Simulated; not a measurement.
ScCl porphine (C20H12ClN4Sc), relaxed as a singlet with RKS PBE-D4/def2-SVP, starting from the force-field geometry. Force threshold 0.03 eV/Å.

Single mean-field runs in def2-SVP are fitted with def2-universal-jkfit. The restricted singlet is unstable towards broken spin symmetry in Hartree–Fock (as tested in another run); at PBE-D4/def2-SVP this wasn't settled.

Start:

Cartesian coordinates in Å:
```
C 0.501 2.767 3.255
C 0.907 1.556 3.886
C 0.776 0.519 2.989
C 1.058 -0.835 3.229
C 0.938 -1.877 2.309
C 1.219 -3.236 2.560
C 0.971 -3.941 1.380
C 0.522 -3.057 0.409
C 0.170 -3.376 -0.916
C -0.321 -2.475 -1.906
C -0.655 -2.778 -3.199
C -1.049 -1.602 -3.837
C -0.940 -0.557 -2.927
C -1.201 0.800 -3.180
C -1.106 1.862 -2.275
C -1.370 3.220 -2.501
C -1.115 3.909 -1.344
C -0.666 3.027 -0.367
C -0.284 3.343 0.960
C 0.132 2.455 1.943
N 0.301 1.065 1.770
N -0.663 1.736 -0.920
N -0.460 -1.072 -1.742
N 0.500 -1.775 0.989
H 0.497 3.736 3.709
H 1.241 1.516 4.903
H 1.411 -1.077 4.225
H 1.584 -3.661 3.487
H 1.084 -5.023 1.260
H 0.217 -4.417 -1.187
H -0.656 -3.751 -3.653
H -1.390 -1.541 -4.877
H -1.580 1.055 -4.171
H -1.751 3.634 -3.448
H -1.244 4.993 -1.204
H -0.381 4.401 1.272
Sc 0.353 0.077 -0.103
Cl 2.448 0.376 -0.777
```

**Question.** Estimate the energy that the relaxation releases and the steps that it takes.

**Answer.** 26.7 kcal/mol, in 6 steps; 23 s on 2 threads of AMD EPYC 7R13 on a shared host and a share (18 GiB) of an NVIDIA H100 80GB HBM3. No frequencies were taken in this run, so the end may be a saddle point.

**Question.** Does the start keep its bonding and symmetry?

**Answer.** By distances, no bond broke or formed. The bond that changes most is Sc37–Cl38, from 2.22 to 2.30 Å (atoms count from 1). Point group C4v at the start, C4v at the end, both within 0.05 Å.

**Question.** Predict the relaxed structure.

**Answer.** 
Cartesian coordinates in Å:
```
C 0.468 2.759 3.300
C 0.848 1.597 3.931
C 0.796 0.543 2.937
C 1.073 -0.813 3.179
C 0.959 -1.874 2.264
C 1.176 -3.272 2.574
C 0.923 -3.980 1.423
C 0.551 -3.014 0.409
C 0.173 -3.326 -0.908
C -0.268 -2.428 -1.895
C -0.727 -2.799 -3.218
C -1.108 -1.637 -3.849
C -0.881 -0.556 -2.911
C -1.177 0.797 -3.147
C -1.044 1.860 -2.237
C -1.437 3.232 -2.492
C -1.184 3.940 -1.340
C -0.636 3.001 -0.382
C -0.277 3.310 0.941
C 0.184 2.415 1.921
N 0.398 1.067 1.725
N -0.554 1.748 -0.953
N -0.364 -1.061 -1.736
N 0.588 -1.743 0.942
H 0.374 3.763 3.730
H 1.129 1.457 4.981
H 1.380 -1.077 4.202
H 1.473 -3.659 3.556
H 0.970 -5.065 1.270
H 0.194 -4.390 -1.187
H -0.763 -3.824 -3.607
H -1.518 -1.517 -4.858
H -1.586 1.045 -4.137
H -1.865 3.599 -3.433
H -1.362 5.004 -1.146
H -0.400 4.358 1.252
Sc 0.661 0.103 -0.209
Cl 2.832 0.440 -0.894
```
Bond lengths: 20 × C–C 1.38 to 1.45 Å; 8 × C–N 1.38 Å; 4 × N–Sc 2.18 Å; 1 × Cl–Sc 2.30 Å; 12 × C–H 1.10 Å.
